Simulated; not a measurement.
CH8ClInSiSn, SMILES `[CH3][SnH2][SiH2][InH][Cl]` at its PBE0-D4/def2-TZVP geometry, where that method's forces vanish. Charge 0, multiplicity 1. Sn, In takes the def2 core potential.

```csv
atom,x (Å),y (Å),z (Å)
C1,-0.183,-0.004,-2.216
Sn2,1.334,0.057,-0.711
Si3,0.342,0.940,1.490
In4,-1.319,-0.781,2.374
Cl5,-2.593,-1.577,0.542
H6,-1.023,-0.595,-1.851
H7,0.217,-0.454,-3.124
H8,-0.523,1.008,-2.436
H9,2.636,1.057,-1.202
H10,1.955,-1.513,-0.427
H11,-0.436,2.186,1.233
H12,1.381,1.253,2.510
H13,-1.788,-1.576,3.818
```

For each bond, give half the difference of the two atoms' forces along it (eV/Å; positive pushes the atoms apart) under PBE-D4, r2SCAN-D4, B3LYP-D4, ωB97M-V in def2-TZVPP. (Estimate.)

The calculation gave: 
```json
{"bond": "C1–Sn2", "length (Å)": "2.138", "PBE-D4": "0.08", "r2SCAN-D4": "0.09", "B3LYP-D4": "0.23", "ωB97M-V": "0.02"}
{"bond": "C1–H6", "length (Å)": "1.090", "PBE-D4": "0.09", "r2SCAN-D4": "-0.04", "B3LYP-D4": "-0.09", "ωB97M-V": "-0.04"}
{"bond": "C1–H7", "length (Å)": "1.090", "PBE-D4": "0.09", "r2SCAN-D4": "-0.03", "B3LYP-D4": "-0.08", "ωB97M-V": "-0.04"}
{"bond": "C1–H8", "length (Å)": "1.090", "PBE-D4": "0.09", "r2SCAN-D4": "-0.03", "B3LYP-D4": "-0.07", "ωB97M-V": "-0.03"}
{"bond": "Sn2–Si3", "length (Å)": "2.570", "PBE-D4": "-0.06", "r2SCAN-D4": "-0.01", "B3LYP-D4": "0.06", "ωB97M-V": "0.01"}
{"bond": "Sn2–H9", "length (Å)": "1.713", "PBE-D4": "0.09", "r2SCAN-D4": "-0.01", "B3LYP-D4": "-0.01", "ωB97M-V": "-0.07"}
{"bond": "Sn2–H10", "length (Å)": "1.713", "PBE-D4": "0.08", "r2SCAN-D4": "-0.02", "B3LYP-D4": "0.00", "ωB97M-V": "-0.06"}
{"bond": "Si3–In4", "length (Å)": "2.549", "PBE-D4": "-0.07", "r2SCAN-D4": "-0.02", "B3LYP-D4": "0.06", "ωB97M-V": "0.01"}
{"bond": "Si3–H11", "length (Å)": "1.491", "PBE-D4": "0.10", "r2SCAN-D4": "-0.01", "B3LYP-D4": "-0.11", "ωB97M-V": "-0.11"}
{"bond": "Si3–H12", "length (Å)": "1.490", "PBE-D4": "0.10", "r2SCAN-D4": "-0.01", "B3LYP-D4": "-0.11", "ωB97M-V": "-0.11"}
{"bond": "In4–Cl5", "length (Å)": "2.369", "PBE-D4": "0.22", "r2SCAN-D4": "0.07", "B3LYP-D4": "0.26", "ωB97M-V": "0.02"}
{"bond": "In4–H13", "length (Å)": "1.714", "PBE-D4": "0.07", "r2SCAN-D4": "-0.03", "B3LYP-D4": "-0.03", "ωB97M-V": "-0.07"}
```

B3LYP here is the variant with VWN-RPA as its local correlation; programs differ in this.

All numbers were calculated with an electronic-structure code.

Wall-clock times of runs on this molecule (13 atoms): PBE0-D4/def2-TZVPP single point, 2.3 s; PBE-D4/def2-TZVPP single point, 2.9 s; r2SCAN-D4/def2-TZVPP single point, 3.9 s; B97M-V/def2-TZVPP single point, 3.9 s; PBE0-D4/def2-TZVP vibrational analysis, 2.5 min; PBE0-D4/def2-TZVP relaxation, 3.6 min. They ran on one NVIDIA H100 GPU, with 2 threads of AMD EPYC 7R13. The hosts and some GPUs were shared, so the times are rough. The program was a development build.
